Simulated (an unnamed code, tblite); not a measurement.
Cost and result up the ladder for Zr(C5H4NH2)Cl3 (C5H6Cl3NZr) (16 atoms). Total charge 0; singlet. Geometry: PBE-D4/def2-SVP.

Cartesian coordinates in Å:
```
Zr -1.308 -0.102 0.696
C 0.646 0.416 -0.837
N 0.471 1.265 -1.909
C 1.004 0.795 0.499
C 1.081 -0.392 1.297
C 0.731 -1.497 0.479
C 0.435 -1.004 -0.833
H -0.105 0.921 -2.678
H 0.311 2.249 -1.693
H 1.204 1.818 0.841
H 1.335 -0.432 2.364
H 0.666 -2.544 0.799
H 0.121 -1.605 -1.694
Cl -1.965 -1.307 2.629
Cl -2.778 -0.766 -1.058
Cl -1.848 2.185 1.098
```

The unnamed code on 2 threads of AMD EPYC 7R13 on a shared host and a share (18 GiB) of an NVIDIA H100 80GB HBM3; xTB runs through tblite on one thread. Times are rough, summed over both states, and most runs start from the orbitals of an earlier one. No level here is sound enough to serve as a yardstick. The other state is a triplet.

In the def2 sets Zr takes a core potential; there is no spin–orbit coupling. The xTB rows come from tblite.

xTB has no spin-polarisation term.

| level | functions | wall time | vertical triplet (eV) |
| --- | --- | --- | --- |
| GFN2-xTB | 66 | – | 2.50 |
| GFN1-xTB | 72 | – | 2.31 |
| PBE-D4/def2-TZVP (with forces) | 373 | 12 s | 3.23 |
| r2SCAN-D4/def2-TZVP (with forces) | 373 | 14 s | 3.27 |
